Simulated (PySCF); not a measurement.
# HF beside CCSD(T) along the halogens: bonds to Bi

HF and CCSD(T) in PySCF with def2-SVP on every atom (core potentials on Bi, At), for the lowest determinant that a PBE0 search found; no spin–orbit coupling.

| molecule | state (unpaired electrons) | HF Re (Å) | HF ωe (cm⁻¹) | HF De (eV) | CCSD(T) Re (Å) | CCSD(T) ωe (cm⁻¹) | CCSD(T) De (eV) |
| --- | --- | --- | --- | --- | --- | --- | --- |
| BiF | triplet (π ↑↑) | 2.034 | 590 | 1.49 | 2.055 | 564 | 3.03 |
| BiCl | triplet (π ↑↑) | 2.491 | 335 | 1.41 | ? | ? | ? |
| BiBr | triplet (π ↑↑) | 2.642 | 220 | 1.21 | 2.640 | 220 | 2.09 |
| BiAt | triplet (π ↑↑) | 2.941 | 133 | 0.70 | 2.937 | 140 | 1.57 |

(1) Estimate the CCSD(T) values of BiCl by adding the mean shift from HF to CCSD(T) of the other rows, and compare with the calculation.

(2) What are the mean differences of HF from CCSD(T) over the whole series?

In a basis of this size CCSD(T) is itself not converged; it tends to give bonds that are too long and too weak.

Correlated steps freeze the inner cores (5 to 13 orbitals); shallow outer-core shells are correlated. Correlated levels converge slowly with the basis: in double zeta they bind strong bonds too weakly, by up to about 1 eV, and carry superposition errors of some tenths. These are scalar-relativistic numbers at best; spin–orbit coupling would shift them, the dissociation energy most. States were picked by a PBE0 search and need not be the measured ground states.

Results:

(1) The mean shifts are +0.5 pm, -6 cm⁻¹ and +1.10 eV, which give 2.496 Å, 329 cm⁻¹ and 2.51 eV. CCSD(T)/def2-SVP gives Re = 2.490 Å, ωe = 332 cm⁻¹, De = 2.28 eV.

(2) Re -0.4 pm, ωe +6 cm⁻¹, De -1.04 eV.
